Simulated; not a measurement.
The gradient vanishes at this geometry of GeCH6, here in pieces CH4 + GeH2.

```xyz
8

Ge     0.0000     0.0000    -1.4926
C      0.0000     0.0000     1.0034
H      0.0000     1.4795    -1.7439
H      0.0000    -1.4795    -1.7439
H      0.0000     0.9187     1.5956
H      0.0000    -0.9187     1.5956
H      0.9478     0.0000     0.3929
H     -0.9478     0.0000     0.3929
```
Charge 0, spin multiplicity 1.

Question: A frequency calculation with PBE/def2-TZVP, restricted as run follows. What does it show?

Answer: Saddle of order 2, 1368i, 511i cm⁻¹. Harmonic wavenumbers (cm⁻¹): 1368i, 511i, 43, 239, 290, 470 (the lowest ones). The lowest imaginary mode moves mainly H4, H3. Stepping along it and relaxing lowers the energy by 64.5 kcal/mol: the bonds are kept (pieces CH4 + GeH2) (that point against this one: Ge–H 1.61 against 1.50 Å; sorted bond angles differing by up to 70°), and the point group is then Cs (minimum). Another start of this set ends 30.2 kcal/mol lower than the final point ([CH3][GeH3]; C3v).  So large a drop along so stiff a mode may mean that the electronic configuration changes on the way.
